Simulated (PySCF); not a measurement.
Someone meant to run M06L/3-21G (PySCF) on CdSe, singlet, geometry from GFN2-xTB (such geometries of metal compounds can be far from the true shape) (all electrons, no relativity).

Input for PySCF:
```python
from pyscf import gto, scf, dft

mol = gto.M(
    atom='''
Cd   -0.000000   -0.000000   -0.959416
Se    0.000000    0.000000    1.354470
''',
    basis='3-21g',
    charge=0,
    spin=0,
    verbose=5,
)

mf = dft.RKS(mol)
mf.xc = 'm06l'
mf.max_cycle = 4
mf.kernel()
```

Output, abridged:

```
nelec by numeric integration = 82.00001622423679
E1 = -11563.827090025628  E2 = 3360.994117322867  Ecoul = 3597.8572707740555  Exc = -236.86315345118817
cycle= 2 E= -7829.60057999999  delta_E= 2.39  |g|= 1.81  |ddm|= 3.52
  HOMO = -0.182693440653454  LUMO = -0.122688600897775  gap/eV = 1.63281
  mo_energy =
[-9.38378552e+02 -4.50094495e+02 -1.37307757e+02 -1.27412248e+02
 -1.27412248e+02 -1.27412189e+02 -5.75576499e+01 -5.13997029e+01
 -5.13974192e+01 -5.13974192e+01 -2.58595526e+01 -2.16116700e+01
 -2.16116700e+01 -2.16102475e+01 -1.48308501e+01 -1.48308488e+01
 -1.48299376e+01 -1.48299008e+01 -1.48299008e+01 -7.67080579e+00
 -5.53815010e+00 -5.52773723e+00 -5.52773723e+00 -3.76451520e+00
 -2.42014560e+00 -2.41349109e+00 -2.41349109e+00 -1.82796292e+00
 -1.82314455e+00 -1.82314455e+00 -1.81529200e+00 -1.81527436e+00
 -5.95633568e-01 -5.24521184e-01 -5.24521184e-01 -5.16881239e-01
 -5.16875693e-01 -5.00755713e-01 -2.45679748e-01 -1.82693441e-01
 -1.82693441e-01 -1.22688601e-01 -7.36522749e-03 -7.36522749e-03
  3.04977580e-02  5.93975165e-02  1.06636639e-01  1.06636639e-01
  1.78041638e-01  5.70682658e-01  5.92506327e-01  5.92506327e-01
  7.29517834e-01  1.22215108e+00  1.22215567e+00  1.24243121e+00
  1.24243121e+00  1.38508926e+00]
nelec by numeric integration = 82.00001688310942
E1 = -11593.695916151277  E2 = 3388.316474381897  Ecoul = 3626.050610771675  Exc = -237.7341363897781
cycle= 3 E= -7832.14704906661  delta_E= -2.55  |g|= 0.251  |ddm|= 3.16
  HOMO = -0.165765085762967  LUMO = -0.13053020754025  gap/eV = 0.95879
  mo_energy =
[-9.38567834e+02 -4.50101382e+02 -1.37488061e+02 -1.27595313e+02
 -1.27595313e+02 -1.27595215e+02 -5.75595231e+01 -5.14028458e+01
 -5.13997648e+01 -5.13997648e+01 -2.60071028e+01 -2.17598346e+01
 -2.17598346e+01 -2.17582071e+01 -1.49828543e+01 -1.49828530e+01
 -1.49818010e+01 -1.49817424e+01 -1.49817424e+01 -7.66484779e+00
 -5.53406711e+00 -5.52044538e+00 -5.52044538e+00 -3.85331490e+00
 -2.50270182e+00 -2.49585333e+00 -2.49585333e+00 -1.82312770e+00
 -1.81755112e+00 -1.81755112e+00 -1.80732461e+00 -1.80730723e+00
 -6.22961018e-01 -5.90287938e-01 -5.90287938e-01 -5.82463445e-01
 -5.82457447e-01 -5.20227594e-01 -2.48616843e-01 -1.65765086e-01
 -1.65765086e-01 -1.30530208e-01 -1.80807294e-02 -1.80807294e-02
  2.70444218e-02  5.83149690e-02  9.21730250e-02  9.21730250e-02
  1.76120802e-01  5.85535571e-01  6.15454375e-01  6.15454375e-01
  7.47035834e-01  1.18193307e+00  1.18193535e+00  1.19703088e+00
  1.19703088e+00  1.34357290e+00]
nelec by numeric integration = 82.00001682679536
E1 = -11597.48757639079  E2 = 3392.0928563589905  Ecoul = 3629.942307156047  Exc = -237.84945079705648
cycle= 4 E= -7832.16232732903  delta_E= -0.0153  |g|= 0.16  |ddm|= 0.742
SCF not converged.
SCF energy = -7832.16232732903
```

**Question.** Why isn't this the intended calculation, and what should change?

**Answer.** max_cycle is too small for the SCF. The run doesn't converge: `SCF not converged.`. Mend: leave the default of 50.
```diff
 mf.xc = 'm06l'
-mf.max_cycle = 4
 mf.kernel()
```
The mended run converges to -7832.17067 Eh.
